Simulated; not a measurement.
All-electron atom: Fr25+ in [Kr] 4d10 4f14 5s2. Calculated with a radial shooting solver on a logarithmic mesh with Libxc functionals: Dirac Kohn-Sham, PBE, spin-unpolarised, spherical densities, point nucleus.

Spin-orbit splittings of the eigenvalues, e(l+1/2) - e(l-1/2), with zeta = 2 splitting/(2l+1) and mean radii in bohr:

shell	occ.	splitting (eV)	zeta (eV)	<r> j=l-1/2	<r> j=l+1/2
2p	6	2913	1942	0.05009	0.05964
3p	6	662.6	441.7	0.1504	0.1676
3d	10	138.3	55.33	0.1450	0.1502
4p	6	170.5	113.6	0.3468	0.3807
4d	10	32.21	12.89	0.3785	0.3887
4f	14	8.209	2.345	0.3785	0.3834

Time and hardware: the calculation behind this took 0.18 s (wall time) on one thread (processor not recorded).
